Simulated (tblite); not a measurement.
Compound: C₄H₄F₃S (doublet state).
Numbering: `[CH3:1][S:2]/[CH:3]=[C:4]\[C:5]([F:6])([F:7])[F:8]` (hydrogens: H9, H10, H11 on C1; H12 on C3)
Bond orders are those of one Lewis drawing.

Computed with GFN2-xTB (tblite), gas phase: L-BFGS steps from a force-field or distance-geometry start until the largest atomic force falls under 0.01 eV/Å.

Step 3: E = -759.7877 eV
```
atom  x, y, z in Å  |  force x, y, z in eV/Å
C1     -2.6823   -0.5117    0.2941    0.088   0.012   0.041
S2     -1.1436   -0.2758    1.2254   -0.036  -0.012  -0.175
C3      0.0103    0.0215   -0.1307    0.037   0.004   0.363
C4      1.2452    0.2450    0.1071   -0.510  -0.089  -0.416
C5      2.6034    0.4805    0.4142    0.518   0.081   0.045
F6      2.8002    1.5711    1.1756    0.100   0.073   0.070
F7      3.2029   -0.5499    1.0385    0.094  -0.025   0.056
F8      3.3267    0.6897   -0.7240    0.227   0.048   0.014
H9     -3.4437   -0.7048    1.0364   -0.152  -0.035   0.068
H10    -2.9167    0.3916   -0.2511   -0.067   0.122  -0.103
H11    -2.5840   -1.3618   -0.3670   -0.008  -0.109  -0.097
H12    -0.4171    0.0039   -1.1240   -0.292  -0.069   0.133
```

Step 4: E = -759.8015 eV
```
atom  x, y, z in Å  |  force x, y, z in eV/Å
C1     -2.6867   -0.5120    0.2911    0.082   0.013   0.050
S2     -1.1529   -0.2785    1.2288    0.084   0.018  -0.195
C3      0.0110    0.0224   -0.1284   -0.074  -0.024   0.342
C4      1.2468    0.2449    0.0949   -0.254  -0.032  -0.321
C5      2.6100    0.4821    0.4148    0.282   0.040  -0.047
F6      2.8060    1.5702    1.1757    0.062   0.122   0.106
F7      3.2065   -0.5466    1.0383    0.094  -0.099   0.099
F8      3.3345    0.6909   -0.7198    0.242   0.058  -0.039
H9     -3.4453   -0.7054    1.0388   -0.140  -0.025  -0.008
H10    -2.9176    0.3951   -0.2535   -0.072   0.044  -0.073
H11    -2.5831   -1.3647   -0.3688   -0.042  -0.052  -0.069
H12    -0.4280    0.0011   -1.1174   -0.264  -0.063   0.154
```

Problem. Estimate the geometry and energy of step 5. (The exact step hangs on the optimiser's Hessian estimate; all steps are aligned on step 4, rigid shifts and turns removed.)

Solution. E = -759.8254 eV, largest force 0.341 eV/Å
```
atom  x, y, z in Å  |  force x, y, z in eV/Å
C1     -2.6964   -0.5126    0.2844    0.032   0.003   0.032
S2     -1.1720   -0.2843    1.2333    0.306   0.072  -0.133
C3      0.0084    0.0234   -0.1168   -0.066  -0.033   0.184
C4      1.2527    0.2452    0.0602    0.070   0.050  -0.116
C5      2.6263    0.4859    0.4133   -0.126  -0.028  -0.159
F6      2.8208    1.5712    1.1789   -0.056   0.084   0.077
F7      3.2176   -0.5419    1.0409    0.014  -0.129   0.100
F8      3.3594    0.6953   -0.7111    0.227   0.063  -0.072
H9     -3.4516   -0.7073    1.0428   -0.073   0.005  -0.189
H10    -2.9214    0.4029   -0.2601   -0.071  -0.149   0.011
H11    -2.5824   -1.3715   -0.3742   -0.119   0.102   0.013
H12    -0.4601   -0.0069   -1.0971   -0.139  -0.040   0.253
```

The energy changes by -0.0239 eV. The first-order estimate −F·Δx gives -0.0378 eV and the mean of the old and new forces, exact on a quadratic surface, -0.0238 eV. The step makes an angle of 50° with the force vector and moves no atom by more than 0.039 Å.

What follows is the cost of the whole relaxation. The run took 0.25 s on an Arm Neoverse V1 with one thread, no GPU, shared host.
